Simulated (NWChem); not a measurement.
```json
[
 {"": "A", "SMILES": "[SH][SnH]([SH])[SH]", "formula": "SnH4S3", "geometry optimised at": "PBE0/def2-SVP"},
 {"": "B", "SMILES": "[SH][Cd][NH2]", "formula": "CdNH3S", "geometry optimised at": "PBE0/def2-SVP"},
 {"": "C", "SMILES": "[Br][Ba][Br]", "formula": "BaBr2", "geometry optimised at": "PBE0/def2-SVP"},
 {"": "D", "SMILES": "[OH][In]([OH])[I]", "formula": "InH2O2I", "geometry optimised at": "PBE0/def2-SVP"}
]
```

Rank by dipole moment, lowest first, as NWChem gives it at PBE/def2-SVP; def2 core potentials past Kr. Flexible species stand in one conformer each, which need not be the lowest.

A (0.57 D), D (1.40 D), B (2.37 D), C (6.24 D)
